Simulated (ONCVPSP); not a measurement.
## radium (Ra), ONCV: configuration errors across variants

| Quantity | Value |
| --- | --- |
| Element | Ra (Z = 88) |
| Generator | ONCVPSP 4.0.1 |
| Type | optimised norm-conserving Vanderbilt (ONCV) |
| Functional | PBEsol |
| Relativity | scalar-relativistic |
| Frozen core | [Xe] 4f14 5d10 |
| Valence charge | 10 |
| Reference configuration | 6s2 6p6 7s2 |
| Partial waves | 6s+7s: rc 2.55 bohr, ncon 3, nbas 7, qcut 3.6 1/bohr, 2 projectors; 6p: rc 3.50 bohr, ncon 5, nbas 8, qcut 4.6 1/bohr, 3 projectors, debl 2.1 Ha; d scattering state at 0.2 Ha: rc 2.55 bohr, ncon 4, nbas 8, qcut 3.8 1/bohr, local |
| Local potential | the d channel |
| Core correction | Teter function, fcfact 5.5, rcfact 1.3 |

In the d channel the program set the typed energies aside and used 0.050 Ha.

All-electron excitation energies from the reference (eV): (1) 6s2 6p6 7s1 5.472; (2) 6s2 6p6 7s0 15.547; (3) 6s2 6p6 7s1.5 2.184; (4) 6s2 6p6 6d1 7s0 7.088.

Errors AE − PS in meV (a dash: test not solved or not reliable):

```json
{"change": "base", "(1)": "-1.3", "(2)": "-6.3", "(3)": "-0.4", "(4)": "-16", "bound ghosts": "none", "GHOST(+) flags above zero": "none"}
{"change": "s: qcut 2.1", "(1)": "-1.4", "(2)": "-8.3", "(3)": "-0.4", "(4)": "-20", "bound ghosts": "none", "GHOST(+) flags above zero": "none"}
{"change": "s: qcut 2.6", "(1)": "-1.5", "(2)": "-8.4", "(3)": "-0.4", "(4)": "-20", "bound ghosts": "none", "GHOST(+) flags above zero": "none"}
{"change": "s: qcut 2.8", "(1)": "-1.5", "(2)": "-8.2", "(3)": "-0.4", "(4)": "-19", "bound ghosts": "none", "GHOST(+) flags above zero": "none"}
{"change": "s: qcut 3.2", "(1)": "-1.4", "(2)": "-7.3", "(3)": "-0.4", "(4)": "-18", "bound ghosts": "none", "GHOST(+) flags above zero": "none"}
{"change": "s: qcut 4", "(1)": "-1.2", "(2)": "-5.3", "(3)": "-0.4", "(4)": "-15", "bound ghosts": "none", "GHOST(+) flags above zero": "none"}
{"change": "s: qcut 4.8", "(1)": "-1.1", "(2)": "-3.6", "(3)": "-0.4", "(4)": "-12", "bound ghosts": "none", "GHOST(+) flags above zero": "none"}
{"change": "s: qcut 5", "(1)": "-1.0", "(2)": "-3.3", "(3)": "-0.4", "(4)": "-11", "bound ghosts": "none", "GHOST(+) flags above zero": "s"}
{"change": "s: qcut 5.4", "(1)": "-1.0", "(2)": "-2.8", "(3)": "-0.4", "(4)": "-9.7", "bound ghosts": "none", "GHOST(+) flags above zero": "s"}
```

Question: Give the same row for: s: qcut 4.2.

Answer: -1.2, -4.8, -0.4, -14; bound ghosts: none; GHOST(+) flags above zero: none.

Timing: 10 timed runs behind this needed 6.6 to 8.4 s of wall time each (median 7.1 s), on one thread (processor not recorded).
